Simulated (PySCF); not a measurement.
Spin states of At2

Unrestricted PBE0; basis At def2-TZVPP with ECP60; scalar-relativistic core potentials; PySCF 2.14. Outer shells of the fragments: At 5d10 6s2 6p5; At 5d10 6s2 6p5.

Followed along the bond (rough minima from three points):

| 2Ms+1 | unpaired | ⟨S²⟩ at the start | R at minimum (Å) | Te (eV) |
| --- | --- | --- | --- | --- |
| 1 | none | 0.00 | 2.85 | 0.00 |
| 3 | σ ↑, π ↑ | 2.01 | none in the scan | ≤ 1.14 |
| 1 | σ ↑, π ↓ | 1.01 | none in the scan | ≤ 1.33 |

Solutions found at the starting distance of 2.850 Å, counted from the lowest of them; the search is not exhaustive and high or unbound solutions are not listed, so other states can lie among these:

| 2Ms+1 | unpaired | term | E (eV) | ⟨S²⟩ | ⟨Lz²⟩ |
| --- | --- | --- | --- | --- | --- |
| 1 | none | ¹Σ⁺ | 0.00 | 0.00 | 0.00 |
| 3 | σ ↑, π ↑ | ³Π | 1.42 | 2.01 | 1.01 |
| 1 | σ ↑, π ↓ | mixed | 1.62 | 1.01 | 1.01 |
| 3 | π ↑↑ | ³Σ⁻ | 3.57 | 2.01 | 0.00 |
| 1 | π ↑↓ | mixed | 3.77 | 1.01 | 2.02 |
| 3 | σ ↑↑ | ³Σ⁺ | 3.88 | 2.01 | 0.00 |

A term symbol is given only where ⟨S²⟩ and ⟨Lz²⟩ are close to those of a pure state; real π, δ and φ orbitals otherwise mix terms, and g/u labels are left off.

These are scalar-relativistic numbers at best; spin–orbit coupling would shift them, the dissociation energy most. Counting both spins, an empty level lies below a filled one in some of these solutions, because spin and occupation are held.

Cost: the PySCF run behind this (2 atoms in its input) needed 19 s of wall time on 2 threads of Intel Xeon Platinum 8559C (Emerald Rapids). The host was shared with other jobs, which can slow a run.
